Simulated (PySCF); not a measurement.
# Vertical excitation energies

Species: cis-Ru(SiH3)2(CO)4, C4H6O4RuSi2 (singlet state).
SMILES: `[O+]#[C-]->[Ru]([SiH3])([SiH3])(<-[C-]#[O+])(<-[C-]#[O+])<-[C-]#[O+]`

Method used: TDDFT CAM-B3LYP/def2-SVPD, vertical, gas phase, core orbitals frozen in the response, def2 core potentials past Kr (PySCF 2.14.0, density-fitted response routines). Isolated species at its PBE0-D3(BJ)/def2-SVP geometry, gas phase. Spin–orbit coupling is left out.

Question: Predict the UV-vis stick spectrum at this level.

Answer: 

| state | E (eV) | E (kJ/mol) | λ (nm) | f | main configurations (H = HOMO, L = LUMO) |
| --- | --- | --- | --- | --- | --- |
| S1 | 5.50 | 531 | 225.2 | 0.0013 | H→L+1 (69%), H-1→L (20%) |
| S2 | 5.55 | 535 | 223.4 | 0.0060 | H-1→L+1 (51%), H→L (39%) |
| S3 | 5.56 | 537 | 222.9 | 0.0005 | H→L+2 (55%), H-2→L+2 (25%), H-1→L+4 (9%) |
| S4 | 5.64 | 544 | 219.9 | 0.017 | H-1→L (69%), H→L+1 (15%) |
| S5 | 5.66 | 546 | 219.1 | 0.0002 | H-1→L+2 (67%), H→L+4 (14%) |
| S6 | 5.89 | 569 | 210.4 | 0.0000 | H-3→L+1 (66%), H→L+8 (13%) |
| S7 | 5.93 | 572 | 209.0 | 0.0037 | H-2→L+1 (56%), H-2→L+7 (13%) |
| S8 | 5.99 | 578 | 206.9 | 0.0031 | H→L (36%), H-1→L+1 (16%), H-1→L+3 (12%) |
| S9 | 6.02 | 580 | 206.1 | 0.012 | H-1→L+3 (40%), H-1→L+1 (14%), H→L (11%) |
| S10 | 6.12 | 590 | 202.7 | 0.0000 | H-1→L+9 (26%), H-4→L (26%), H→L+4 (12%) |

Triplets, Tamm–Dancoff:

```tsv
state	E (eV)	λ (nm)	main configurations (H = HOMO, L = LUMO)
T1	5.15	240.8	H-1→L+1 (50%), H→L (36%)
T2	5.19	238.8	H→L+1 (41%), H-1→L (33%)
T3	5.31	233.5	H→L (40%), H-1→L+1 (30%), H-1→L+7 (16%)
T4	5.36	231.1	H→L+2 (43%), H-2→L+2 (15%), H-1→L (9%)
```

The lowest singlet lies at 5.50 eV (225 nm, ultraviolet) and is very weak; its leading configuration is HOMO→LUMO+1 (69%). The most intense listed level is S4 at 5.64 eV (220 nm, f = 0.017), 0.13 eV above S1. For S1 the Löwdin share of ruthenium is 24% in HOMO and at most 16% in LUMO+1; for S4 the Löwdin share of ruthenium is 34% in HOMO-1 and at most 16% in LUMO. Of the 10 states listed, 2 reach f = 0.01 and 4 stay under 0.0005. Weighted by f, the mean energy of these states is 5.77 eV. Singlets were solved by full linear response, triplets in the Tamm–Dancoff approximation.

The run took 3.5 min wall (grids of density and orbitals included) on an Arm Neoverse V2 with one thread, shared host with 192 logical CPUs at a one-minute load of 91, and the process peaked at 1.9 GiB of memory.
